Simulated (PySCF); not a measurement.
Run record for `C=C[C@H](Cl)/C=C/OC=O`: X3LYP/STO-3G, IEF-PCM acetone, full TDDFT, 25 singlets.

Method: TDDFT X3LYP/STO-3G, vertical, IEF-PCM acetone (non-equilibrium linear response), core orbitals frozen in the response (PySCF 2.14.0, density-fitted response routines). Geometry: GFN2-xTB. A driver script takes a list of jobs; this job's settings line and coordinates (Å) are shown.

Command:
```bash
OMP_NUM_THREADS=1 python probes_run.py task.json out
```

Input:
```
{"job": {"kind": "uv", "xc": "X3LYP", "basis": "STO-3G", "solvent": "acetone", "nstates": 25, "ntriplets": 5, "tda": false}, "charge": 0, "multiplicity": 1}
C     -3.089416     0.552015    -0.073699
C     -2.133877    -0.113287     0.548597
C     -0.989684    -0.765012    -0.150775
Cl    -1.198085    -2.567582     0.020586
C      0.322140    -0.414422     0.452283
C      1.365470    -0.015267    -0.260062
O      2.563195     0.282688     0.351061
C      3.562313     0.739226    -0.401269
O      3.537509     0.946451    -1.576232
H     -3.094786     0.672598    -1.144348
H     -3.903669     1.004671     0.464710
H     -2.146114    -0.235894     1.622450
H     -1.006355    -0.569316    -1.224203
H      0.409517    -0.520098     1.523488
H      1.357327     0.111098    -1.335616
H      4.436915     0.901075     0.248760
```

Output:
```
coarse grid: 14656 points
cycle   1  E = -833.1285777291  dE =  1.504e+00  |g| = 7.451e-01  |ddm| = 5.513e+00
cycle   2  E = -832.8407178924  dE =  2.879e-01  |g| = 1.314e+00  |ddm| = 2.401e+00
cycle   3  E = -833.3017941610  dE = -4.611e-01  |g| = 2.472e-01  |ddm| = 1.613e+00
cycle   4  E = -833.3190305256  dE = -1.724e-02  |g| = 5.510e-02  |ddm| = 3.704e-01
cycle   5  E = -833.3198808726  dE = -8.503e-04  |g| = 1.235e-02  |ddm| = 7.176e-02
cycle   6  E = -833.3199254017  dE = -4.453e-05  |g| = 3.666e-03  |ddm| = 1.827e-02
cycle   7  E = -833.3199291760  dE = -3.774e-06  |g| = 9.691e-04  |ddm| = 4.975e-03
final grid: 139016 points
cycle   8  E = -833.2549470661  dE = -6.633e-06  |g| = 4.693e-03  |ddm| = 1.583e-02
cycle   9  E = -833.2549414990  dE =  5.567e-06  |g| = 6.458e-03  |ddm| = 1.443e-02
cycle  10  E = -833.2549539328  dE = -1.243e-05  |g| = 1.152e-03  |ddm| = 8.754e-03
cycle  11  E = -833.2549543268  dE = -3.940e-07  |g| = 2.280e-04  |ddm| = 1.663e-03
cycle  12  E = -833.2549543413  dE = -1.452e-08  |g| = 6.131e-05  |ddm| = 3.307e-04
cycle  13  E = -833.2549543423  dE = -1.008e-09  |g| = 2.673e-05  |ddm| = 1.028e-04
cycle  14  E = -833.2549543425  dE = -2.065e-10  |g| = 5.909e-06  |ddm| = 3.534e-05
converged SCF energy = -833.2549543425

Static polarisability (au): isotropic 57.118, principal 33.702 49.066 88.587

Singlet excitations
state   eV       nm        f      main configurations
  1   5.1802    239.3   0.00095   H-1->L 0.67, H-1->L+1 0.27
  2   6.0796    203.9   0.43387   H->L 0.91
  3   6.5525    189.2   0.00144   H-1->L+1 0.50, H-1->L 0.32, H-1->L+2 0.16
  4   6.7847    182.7   0.01817   H-2->L 0.68, H-4->L 0.27
  5   6.9409    178.6   0.01289   H-3->L 0.95
  6   7.1905    172.4   0.22722   H->L+1 0.76, H-4->L 0.15
  7   7.3461    168.8   0.07737   H-4->L 0.50, H-2->L 0.22, H->L+1 0.13
  8   7.7012    161.0   0.00185   H-5->L 0.83, H-5->L+1 0.09
  9   7.8720    157.5   0.00352   H-1->L+2 0.73, H-1->L+1 0.20
 10   8.0970    153.1   0.04415   H->L+2 0.68, H-6->L 0.17
 11   8.3235    149.0   0.05924   H-2->L+1 0.46, H-4->L+1 0.34
 12   8.4283    147.1   0.00378   H-3->L+1 0.91
 13   8.7443    141.8   0.04113   H-4->L+1 0.43, H-2->L+2 0.23, H-2->L+1 0.19
 14   8.9101    139.2   0.01231   H-5->L+1 0.56, H-5->L+2 0.15, H-6->L 0.09
 15   9.0163    137.5   0.03379   H-6->L 0.30, H->L+3 0.24, H-2->L+2 0.15
 16   9.3143    133.1   0.04980   H-7->L 0.26, H->L+3 0.18, H-6->L+1 0.09
 17   9.3962    132.0   0.14969   H-2->L+2 0.26, H->L+3 0.22, H-4->L+2 0.20
 18   9.4468    131.2   0.00812   H-3->L+2 0.80
 19   9.5207    130.2   0.06150   H-7->L 0.53, H-6->L 0.10
 20   9.7136    127.6   0.03232   H-1->L+3 0.92
 21   9.7490    127.2   0.08827   H-4->L+2 0.45, H-2->L+3 0.27, H-2->L+2 0.16
 22   9.9221    125.0   0.00550   H-5->L+2 0.58, H-5->L+1 0.16
 23  10.1264    122.4   0.00735   H-8->L 0.66, H-5->L+2 0.11
 24  10.1745    121.9   0.09317   H-6->L+1 0.36, H-2->L+3 0.17, H-4->L+3 0.13
 25  10.2794    120.6   0.04745   H-2->L+3 0.22, H-4->L+3 0.20, H-6->L+1 0.19

Triplet excitations (Tamm-Dancoff, eV): 4.1709 4.4966 4.8174 5.5394 6.3244
```

The SCF starts on a coarse grid where the log names one; the energy can jump when the final grid takes over, and dE then counts from the start density on the new grid. H and L stand for HOMO and LUMO; the number after each pair is its weight.

Question: Give the mean polarisability as a volume in Å³, and the ratio of the largest to the smallest principal value.

Answer: 57.118 au × 0.148185 = 8.46 Å³; 88.587/33.702 = 2.63.

Question: How does the lowest singlet excitation compare with the HOMO–LUMO gap?

Answer: HOMO -4.87 eV and LUMO 1.62 eV give a gap of 6.49 eV; S1 at 5.18 eV lies 1.31 eV below it.

In short: SCF converged in 14 cycles with 56 basis and 858 fitting functions; HOMO -4.87 eV, LUMO 1.62 eV; lowest singlet 5.18 eV; lowest triplet 4.17 eV (Tamm–Dancoff); mean polarisability 57.1 au.

The species at its GFN2-xTB geometry (one conformer only).

Time: 23 s wall; peak memory 0.55 GiB. Hardware: one thread of an AMD EPYC 7571, shared host with 64 logical CPUs at a one-minute load of 11.

Shape of the structure used: `[CH2:1]=[CH:2][C@H:3]([Cl:4])/[CH:5]=[CH:6]/[O:7][CH:8]=[O:9]`: C1–C2–C3–Cl4 -112°, C2–C3–C5–C6 -132°, C5–C6–O7–C8 -177°, C6–O7–C8–O9 1°.
